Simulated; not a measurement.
B3LYP has the VWN-RPA correlation part, as in Gaussian. 

**AsSi28H36 (central Si replaced) (charge 0, multiplicity 2)**

Level of theory: B3LYP-D3(BJ)/def2-SVP // PBE-D3(BJ)/def2-SVP.

- highest occupied spin orbital: -3.63 eV
- dipole moment: 0.80 D
- total energy: -10361.6751 Ha
- cost: around 30 core-minutes (rough)

Bonds (Å): As1–Si2 2.429, As1–Si3 2.429, As1–Si4 2.620, As1–Si5 2.430, Si2–Si6 2.355, Si2–Si8 2.347, Si2–Si11 2.356, Si3–Si7 2.355, Si3–Si9 2.347, Si3–Si12 2.356, Si4–Si10 2.337, Si4–Si14 2.338, Si4–Si15 2.338, Si5–Si13 2.347, Si5–Si16 2.355, Si5–Si17 2.355, Si6–Si18 2.357, Si6–Si20 2.362, Si6–H30 1.512, Si7–Si18 2.356, Si7–Si21 2.362, Si7–H31 1.512, Si8–Si19 2.358, Si8–Si22 2.358, Si8–H32 1.515, Si9–Si19 2.358, Si9–Si23 2.358, Si9–H33 1.515, Si10–Si20 2.361, Si10–Si21 2.361, Si10–H34 1.514, Si11–Si24 2.362, Si11–Si25 2.357, Si11–H35 1.512, Si12–Si26 2.362, Si12–Si27 2.357, Si12–H36 1.512, Si13–Si22 2.358, Si13–Si23 2.358, Si13–H37 1.515, Si14–Si24 2.361, Si14–Si28 2.361, Si14–H38 1.514, Si15–Si26 2.361, Si15–Si29 2.361, Si15–H39 1.514, Si16–Si25 2.356, Si16–Si28 2.362, Si16–H40 1.512, Si17–Si27 2.356, Si17–Si29 2.362, Si17–H41 1.512, Si18–H42 1.511, Si18–H43 1.504, Si19–H44 1.504, Si19–H45 1.511, Si20–H46 1.512, Si20–H47 1.504, Si21–H48 1.512, Si21–H49 1.504, Si22–H50 1.511, Si22–H51 1.504, Si23–H52 1.511, Si23–H53 1.504, Si24–H54 1.504, Si24–H55 1.512, Si25–H56 1.504, Si25–H57 1.511, Si26–H58 1.504, Si26–H59 1.512, Si27–H60 1.504, Si27–H61 1.511, Si28–H62 1.512, Si28–H63 1.504, Si29–H64 1.504, Si29–H65 1.512. Bond angles (°): Si2–As1–Si3 106.0, Si2–As1–Si4 112.7, Si2–As1–Si5 106.0, Si3–As1–Si4 112.6, Si3–As1–Si5 106.0, Si4–As1–Si5 113.0, As1–Si2–Si6 106.2, As1–Si2–Si8 112.2, As1–Si2–Si11 106.1, Si6–Si2–Si8 111.4, Si6–Si2–Si11 109.2, Si8–Si2–Si11 111.4, As1–Si3–Si7 106.2, As1–Si3–Si9 112.2, As1–Si3–Si12 106.2, Si7–Si3–Si9 111.4, Si7–Si3–Si12 109.2, Si9–Si3–Si12 111.4, As1–Si4–Si10 103.7, As1–Si4–Si14 103.4, As1–Si4–Si15 103.5, Si10–Si4–Si14 114.7, Si10–Si4–Si15 114.8, Si14–Si4–Si15 114.6, As1–Si5–Si13 112.4, As1–Si5–Si16 106.0, As1–Si5–Si17 106.0, Si13–Si5–Si16 111.4, Si13–Si5–Si17 111.4, Si16–Si5–Si17 109.2, Si2–Si6–Si18 113.0, Si2–Si6–Si20 114.5, Si2–Si6–H30 107.3, Si18–Si6–Si20 103.3, Si18–Si6–H30 109.8, Si20–Si6–H30 108.7, Si3–Si7–Si18 112.9, Si3–Si7–Si21 114.6, Si3–Si7–H31 107.3, Si18–Si7–Si21 103.4, Si18–Si7–H31 109.9, Si21–Si7–H31 108.7, Si2–Si8–Si19 112.6, Si2–Si8–Si22 112.9, Si2–Si8–H32 109.3, Si19–Si8–Si22 103.2, Si19–Si8–H32 109.4, Si22–Si8–H32 109.4, Si3–Si9–Si19 112.8, Si3–Si9–Si23 112.8, Si3–Si9–H33 109.2, Si19–Si9–Si23 103.1, Si19–Si9–H33 109.4, Si23–Si9–H33 109.4, Si4–Si10–Si20 113.4, Si4–Si10–Si21 113.3, Si4–Si10–H34 111.8, Si20–Si10–Si21 102.1, Si20–Si10–H34 107.8, Si21–Si10–H34 107.8, Si2–Si11–Si24 114.6, Si2–Si11–Si25 112.8, Si2–Si11–H35 107.2, Si24–Si11–Si25 103.5, Si24–Si11–H35 108.8, Si25–Si11–H35 109.8, Si3–Si12–Si26 114.5, Si3–Si12–Si27 112.9, Si3–Si12–H36 107.2, Si26–Si12–Si27 103.5, Si26–Si12–H36 108.8, Si27–Si12–H36 109.8, Si5–Si13–Si22 112.6, Si5–Si13–Si23 112.7, Si5–Si13–H37 109.4, Si22–Si13–Si23 103.1, Si22–Si13–H37 109.4, Si23–Si13–H37 109.4, Si4–Si14–Si24 113.4, Si4–Si14–Si28 113.6, Si4–Si14–H38 111.6, Si24–Si14–Si28 102.0, Si24–Si14–H38 107.8, Si28–Si14–H38 107.8, Si4–Si15–Si26 113.5, Si4–Si15–Si29 113.5, Si4–Si15–H39 111.6, Si26–Si15–Si29 102.0, Si26–Si15–H39 107.8, Si29–Si15–H39 107.8, Si5–Si16–Si25 113.0, Si5–Si16–Si28 114.5, Si5–Si16–H40 107.4, Si25–Si16–Si28 103.4, Si25–Si16–H40 109.8, Si28–Si16–H40 108.7, Si5–Si17–Si27 112.9, Si5–Si17–Si29 114.6, Si5–Si17–H41 107.4, Si27–Si17–Si29 103.4, Si27–Si17–H41 109.7, Si29–Si17–H41 108.7, Si6–Si18–Si7 107.8, Si6–Si18–H42 107.8, Si6–Si18–H43 112.6, Si7–Si18–H42 107.8, Si7–Si18–H43 112.6, H42–Si18–H43 108.0, Si8–Si19–Si9 109.3, Si8–Si19–H44 112.5, Si8–Si19–H45 107.2, Si9–Si19–H44 112.5, Si9–Si19–H45 107.1, H44–Si19–H45 107.9, Si6–Si20–Si10 111.9, Si6–Si20–H46 106.1, Si6–Si20–H47 112.0, Si10–Si20–H46 106.5, Si10–Si20–H47 112.4, H46–Si20–H47 107.5, Si7–Si21–Si10 111.8, Si7–Si21–H48 106.1, Si7–Si21–H49 112.0, Si10–Si21–H48 106.5, Si10–Si21–H49 112.4, H48–Si21–H49 107.5, Si8–Si22–Si13 109.4, Si8–Si22–H50 107.1, Si8–Si22–H51 112.6, Si13–Si22–H50 107.1, Si13–Si22–H51 112.5, H50–Si22–H51 107.8, Si9–Si23–Si13 109.4, Si9–Si23–H52 107.1, Si9–Si23–H53 112.6, Si13–Si23–H52 107.1, Si13–Si23–H53 112.5, H52–Si23–H53 107.8, Si11–Si24–Si14 111.8, Si11–Si24–H54 112.0, Si11–Si24–H55 106.1, Si14–Si24–H54 112.4, Si14–Si24–H55 106.5, H54–Si24–H55 107.5, Si11–Si25–Si16 107.8, Si11–Si25–H56 112.5, Si11–Si25–H57 107.9, Si16–Si25–H56 112.6, Si16–Si25–H57 107.9, H56–Si25–H57 107.9, Si12–Si26–Si15 111.8, Si12–Si26–H58 112.0, Si12–Si26–H59 106.1, Si15–Si26–H58 112.4, Si15–Si26–H59 106.5, H58–Si26–H59 107.5, Si12–Si27–Si17 107.8, Si12–Si27–H60 112.5, Si12–Si27–H61 107.9, Si17–Si27–H60 112.6, Si17–Si27–H61 107.9, H60–Si27–H61 107.9, Si14–Si28–Si16 111.9, Si14–Si28–H62 106.5, Si14–Si28–H63 112.4, Si16–Si28–H62 106.1, Si16–Si28–H63 112.0, H62–Si28–H63 107.5, Si15–Si29–Si17 112.0, Si15–Si29–H64 112.4, Si15–Si29–H65 106.5, Si17–Si29–H64 112.0, Si17–Si29–H65 106.0, H64–Si29–H65 107.5.
Charge 0, spin multiplicity 2.
